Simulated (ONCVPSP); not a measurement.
Logarithmic derivatives: curium (Cm), ONCV

| Quantity | Value |
| --- | --- |
| Element | curium (Cm) |
| Generator | ONCVPSP 4.0.1 |
| Type | optimised norm-conserving Vanderbilt (ONCV) |
| Functional | LDA (Perdew-Zunger) |
| Relativity | fully relativistic |
| Frozen core | [Xe] 4f14 5d10 |
| Valence charge | 18 |
| Reference configuration | 5f7 6s2 6p6 6d1 7s1 (charge +1) |
| Partial waves | 6s+7s: rc 1.85 bohr, ncon 4, nbas 8, qcut 4.9 1/bohr, 2 projectors; 6p: rc 1.90 bohr, ncon 4, nbas 7, qcut 5 1/bohr, 3 projectors, debl 3.3 Ha; 6d: rc 3.20 bohr, ncon 4, nbas 9, qcut 5.5 1/bohr, 2 projectors, debl 1 Ha; 5f: rc 1.75 bohr, ncon 3, nbas 8, qcut 9.4 1/bohr, local |
| Local potential | the f channel |
| Core correction | Teter function, fcfact 2, rcfact 1.25 |

Open shells are filled in proportion to 2j + 1.

The phase is arctan(r·R′/R) of the radial function R(r), unwrapped; energies in Ha, scanned from -4 to 5 Ha. A pole is an energy at which the radial function vanishes at the test radius. The pseudo phase is shifted by a multiple of π to meet the all-electron one at the reference energy, and phase errors are pseudo minus all-electron; the curves can meet again beyond the range given. Levels narrower than the energy grid can be missing from the lists of poles.

Task: For each channel, where are the poles, and over which energies does the pseudopotential scatter like the atom?

Result:

```csv
channel,radius (bohr),reference energy (Ha),"poles, all-electron","poles, pseudo",unbroken range about the reference energy with phases within 0.05 rad,phase error 1 Ha above the reference energy (rad)
s,1.88,-0.37,-1.56,"-1.56, 4.46",below 1.8,-0.000
p3/2,1.92,-1.09,0.40,0.40,the whole range,-0.000
p1/2,1.92,-1.53,-0.62,-0.62,the whole range,-0.000
d5/2,3.26,-0.29,"0.03, 2.42","0.03, 2.32, 3.00",below 2.6,+0.000
d3/2,3.26,-0.31,"-0.03, 2.31","-0.03, 2.25, 3.27",below 2.7,+0.000
f7/2,1.78,-0.46,0.04,0.05,-1.0 to 0.7,+0.038
f5/2,1.78,-0.52,-0.05,0.05,-0.5 to 0.2,+0.064
```

Note: ghosts flagged at negative energy: s at -320.4 eV; GHOST(+) flagged for d3/2 at 85.9 eV, s at 129.5 eV, p3/2 at 196.5 eV, p1/2 at 247.1 eV. A true bound ghost makes a file unfit for plane-wave use. The potential misses its own reference levels by up to 0.8 eV.

Phases in the f5/2 channel:

```csv
E (Ha),all-electron,pseudo
-3.98,1.315,1.327
-3.50,1.291,1.305
-3.02,1.258,1.276
-2.54,1.210,1.234
-2.06,1.131,1.164
-1.58,0.966,1.021
-1.10,0.400,0.536
-0.62,-1.055,-0.987
-0.14,-1.528,-1.492
0.34,-1.708,-1.653
0.82,-1.845,-1.751
1.30,-2.014,-1.839
1.78,-2.315,-1.942
2.26,-2.972,-2.095
2.74,-3.793,-2.366
3.22,-4.204,-2.905
3.70,-4.393,-3.626
4.18,-4.497,-4.079
4.66,-4.564,-4.303
```

Timing: the ONCVPSP run behind this took 6.8 s of wall time on one thread (processor not recorded).
